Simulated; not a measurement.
Values are calculated unless marked as measured or tabulated.
Correlation energies from several functionals, in hartree. Species: P3+ [Ne] 3s2; K [Ar] 4s1; Br2+ [Ar] 3d10 4s2 4p3; H 1s1; Ra2+ [Rn]. Code: a radial shooting solver on a logarithmic mesh with Libxc functionals. Model: non-relativistic Kohn-Sham, r2SCAN, spin-polarised, spherical densities, point nucleus; meta-GGA in the generalised Kohn-Sham scheme. Every spin shell is full or empty, so the densities are truly spherical. Functionals are evaluated on that one density, not self-consistently.

| functional | P3+ | K | Br2+ | H | Ra2+ |
|---|---|---|---|---|---|
| PW92 | -1.0004 | -1.4888 | -3.0379 | -0.022090 | -9.1250 |
| VWN5 | -1.0052 | -1.4956 | -3.0525 | -0.022049 | -9.1611 |
| PZ | -0.99840 | -1.4862 | -3.0319 | -0.022232 | -9.1360 |
| PBE | -0.44215 | -0.73192 | -1.6104 | -0.0058248 | -5.3971 |
| PBEsol | -0.52474 | -0.84970 | -1.8435 | -0.0077917 | -6.0323 |
| LYP | -0.50984 | -0.78069 | -1.6038 | 0 | -4.7176 |
| P86 | -0.50829 | -0.83449 | -1.8322 | -0.0024891 | -6.0640 |
| AM05 | -0.90146 | -1.3538 | -2.8086 | -0.019313 | -8.6123 |
| OP (B88) | -0.49169 | -0.75276 | -1.5434 | 0 | -4.6350 |
| TPSS | -0.44687 | -0.73466 | -1.6137 | 0 | -5.3947 |
| revTPSS | -0.45863 | -0.75194 | -1.6373 | 0 | -5.4382 |
| SCAN | -0.44669 | -0.72098 | -1.6139 | 0 | -5.4123 |
| r2SCAN | -0.45061 | -0.72785 | -1.6264 | 0 | -5.4330 |
| Tao-Mo | -0.40254 | -0.67620 | -1.5390 | 0 | -5.2794 |

Timing: 5 timed runs behind this took 0.12 to 0.56 s of wall time each (median 0.37 s), on one thread (processor not recorded).
